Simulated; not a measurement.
Lr2+, configuration [Hg] 5f14 6p5 7s1 6f1 (not the ground configuration). Method: Dirac Kohn-Sham, BLYP, spin-unpolarised, spherical densities, finite nucleus; open shells are shared between the two j in proportion to 2j + 1; Fermi nuclear charge, rms radius 5.95 fm (estimated from 0.836 A^(1/3) + 0.57 fm); computed with a radial shooting solver on a logarithmic mesh with Libxc functionals.

Normalised radial functions P(r) = r R(r) (large component), r in bohr:

r	6f5/2
0.002168	0.0000
0.003034	0.0000
0.004246	0.0000
0.005894	0.0000
0.008248	0.0000
0.01154	0.0001
0.01602	0.0002
0.02242	0.0007
0.03137	0.0019
0.04355	0.0051
0.06095	0.0126
0.08528	0.0274
0.1184	0.0491
0.1657	0.0692
0.2318	0.0640
0.3218	0.0147
0.4503	-0.0662
0.6251	-0.1207
0.8748	-0.1052
1.224	-0.0227
1.699	0.1000
2.378	0.2538
3.327	0.4033
4.619	0.4693
6.464	0.3789
9.045	0.1802
12.56	0.0430
17.57	0.0037

6f5/2: eigenvalue -6.314 eV, 2 radial nodes at r = 0.344, 1.31 bohr, <r> = 5.30 bohr, 90 % of the charge inside 7.86 bohr.

Run time: the calculation behind this took 0.23 s of wall time on one thread (processor not recorded).
